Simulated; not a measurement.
Computed with an electronic-structure code on PBE0-D4/def2-TZVP structures; ΔE is electronic, products minus reactants. CBS: MP2 limit from def2 TZ/QZ plus the TZ coupled-cluster correction, frozen cores. This one scheme is used for every species. Functionals use def2-TZVPP. B3LYP here is the variant with VWN-RPA as its local correlation; programs differ in this. Each species was taken in one conformer, which may not be the lowest.

Reaction (ligand exchange at the Al–C bond): `B[CH2][Al]([OH])[Cl]` + H₂S → `[OH][Al]([SH])[Cl]` + `BC`

```tsv
level	ΔE (kJ/mol)
BLYP-D4	-66.2
B3LYP-D4	-69.9
ωB97M-V	-67.6
PBE	-65.8
```

What does CCSD(T)/CBS give? (Best estimate.)

The calculation gave: -70.0 kJ/mol. The listed levels differ from it by 3.8, 0.1, 2.4, 4.2 kJ/mol.

Largest T1 diagnostic among the species: 0.011.

From BLYP to BHLYP (50 % exact exchange), in def2-TZVPP and without D4, ΔE moves by −8.5 kJ/mol. In def2-TZVPP, CCSD(T) changes the Hartree–Fock value by +20.4 kJ/mol (the triples alone add +2.6 kJ/mol) and MP2 changes it by +18.0 kJ/mol.

CCSD(T)/CBS has its own doubt, a few kJ/mol and more with outer-core shells, so smaller differences from it don't rank the levels.

Wall times of runs on species here (3 to 10 atoms): PBE0-D4/def2-TZVPP single point (4 runs), 0.25 to 2.4 s each; PBE0-D4/def2-TZVP vibrational analysis (4 runs), 2.9 s to 1.7 min each. They ran on 2 to 4 threads of AMD EPYC 7B13 (where recorded). Some hosts were shared with other jobs. The program was a development build.
